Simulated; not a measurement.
`[NH2][GeH]1[CH]=[CH]1`. Total charge 0; spin multiplicity 1.

Cartesian coordinates in Å:
```
N -1.674 -0.539 0.345
Ge 0.042 -0.500 -0.317
C 1.342 0.535 0.605
C 0.913 1.182 -0.469
H -1.853 -1.339 0.938
H -2.379 -0.527 -0.381
H 0.467 -1.683 -1.197
H 2.039 0.729 1.413
H 1.103 2.142 -0.936
```

**Question.** List the harmonic frequencies (cm⁻¹, unscaled) at PBE0-D4/def2-TZVP. (Estimate.)

**Answer.** The calculation gave: 90i, 215, 230, 490, 567, 624, 640, 657, 710, 758, 897, 934, 958, 1107, 1565, 1584, 2141, 3180, 3208, 3545, 3636.

**Question.** Is this a minimum?

**Answer.** No: 1 imaginary mode, so it is a saddle point.

Wall-clock times of runs on this molecule (9 atoms): PBE0-D4/def2-TZVP relaxation, 29 s; PBE0-D4/def2-TZVP vibrational analysis, 2.7 min. They ran on 2 threads of Arm Neoverse V2. The hosts were shared, and the program was a development build.
